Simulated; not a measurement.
A geometry optimisation was started from the structure below. C2H8AlN (intended: SMILES NC[CH2][AlH2]), flat 2D drawing with 0.05 A of noise.

```xyz
12

N     -2.4132    -0.0472     0.0974
C     -0.8931     0.0319    -0.0130
C      0.8566    -0.0304    -0.0642
Al     2.4734     0.0272    -0.0177
H     -3.1518     0.9666    -0.0185
H     -3.1502    -0.9904     0.0631
H     -0.9287    -1.0585     0.0623
H     -0.8637     1.1337     0.0010
H      0.7980    -1.0945    -0.0598
H      0.8051     1.1086     0.0798
H      3.2071    -1.3467    -0.0576
H      3.2606     1.2995    -0.0728
```
Charge 0, spin multiplicity 1.

Question: What does the optimisation end at, by PBE0/def2-TZVP, restricted?

Answer: After 26 energy evaluations the energy has fallen by 11.95 eV and it rearranges. Against the intended bonding: Newly counted as bonds: N1–Al4 (4.89 → 2.07 Å). The end point (C1): minimum.

Final geometry:
Distances (Å): N1–C2 1.502, N1–Al4 2.070, N1–H5 1.013, N1–H6 1.014, C2–C3 1.526, C2–H7 1.095, C2–H8 1.092, C3–Al4 2.004, C3–H9 1.094, C3–H10 1.090, Al4–H11 1.600, Al4–H12 1.601; angles (°): C2–N1–Al4 87.2, C2–N1–H5 113.9, C2–N1–H6 110.7, Al4–N1–H5 124.8, Al4–N1–H6 111.0, H5–N1–H6 107.6, N1–C2–C3 104.3, N1–C2–H7 110.7, N1–C2–H8 106.4, C3–C2–H7 116.8, C3–C2–H8 110.5, H7–C2–H8 107.7, C2–C3–Al4 89.0, C2–C3–H9 111.3, C2–C3–H10 112.6, Al4–C3–H9 113.7, Al4–C3–H10 120.9, H9–C3–H10 108.1, N1–Al4–C3 71.8, N1–Al4–H11 109.0, N1–Al4–H12 104.8, C3–Al4–H11 121.7, C3–Al4–H12 116.5, H11–Al4–H12 118.9.

The intended structure (SMILES NC[CH2][AlH2]) lies 0.84 eV higher at this level. Bonds are judged by distance (1.2 times the sum of covalent radii, 1.32 for bridging hydrogen, 1.5 where pieces are held stiffly; atoms across a flat four-ring of two O, N, S or halogen bridges, and doubly bridged s-block atoms, are not joined).
